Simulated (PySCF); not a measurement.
Isomers of C3H2BrNO. Method: PBE0-D3(BJ)/def2-SVP geometry optimisation, gas phase (PySCF). Energies are electronic, without zero-point or thermal terms, for one conformer each. No frequencies were run at this level. Point groups hold within 0.08 Å.

Question: Order them by energy at this level, lowest first, and give relative energies in kJ/mol.
A. `c1cc(on1)Br`
B. `Brc1cocn1`

Answer: B (0.0), A (107.5).

As drawn, the higher has an N–O linkage, which the lower lacks.

| SMILES | E (Eh) | E rel (kJ/mol) | dipole (D) | point group | A, B, C (MHz) |
| --- | --- | --- | --- | --- | --- |
| Brc1cocn1 | -2818.56773 | 0.0 | 2.07 | Cs | 9864, 1315, 1160 |
| Brc1ccno1 | -2818.52678 | 107.5 | 2.73 | Cs | 9820, 1349, 1186 |

Question: How do the relative energies change in single points at PBE0/pcSseg-1 (no added dispersion term) on the same geometries?

Answer: 
```tsv
SMILES	PBE0-D3(BJ)/def2-SVP (kJ/mol)	PBE0/pcSseg-1 (kJ/mol)	shift
Brc1cocn1	0.0	0.0	0.0
Brc1ccno1	107.5	103.2	-4.3
```

Each column counts from its own lowest isomer. The order is unchanged; the largest shift is 4.3 kJ/mol.

Wall time of the runs with 8 atoms in the input: PBE0/pcSseg-1 NMR shielding (2 runs), 11 to 12 s each; PBE0-D3(BJ)/def2-SVP geometry optimisation (2 runs), 23 to 51 s each. They ran on one thread of Arm Neoverse V1 (where recorded). This isn't a like-for-like benchmark. Some hosts were shared, so the times are rough.
